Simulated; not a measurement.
Q: The mean radii <r> (bohr) of the occupied orbitals of an atom or ion are listed with their occupations. All-electron calculation, non-relativistic Kohn-Sham, Slater X-alpha with alpha = 0.667, spin-unpolarised, spherical densities, point nucleus. Program: a radial shooting solver on a logarithmic mesh with Libxc functionals.

orbital  occ.      <r>
1s          2  0.01559
2s          2  0.06509
2p          6  0.05484
3s          2   0.1606
3p          6   0.1520
3d         10   0.1314
4s          2   0.3273
4p          6   0.3239
4d         10   0.3137
4f          8   0.2881

Name the element and its charge.

A: Z = 97, berkelium, charge +43: Bk43+ in [Kr] 4d10 4f8. The 1s radius gives Z: for a bare nucleus <r> = 1.5/Z, 0.01546 bohr for Z = 97, and screening makes it slightly larger (0.01559 here). The occupations add up to 54, and the charge is Z minus that.

The calculation behind this took 0.08 s (wall time) on one thread (processor not recorded).
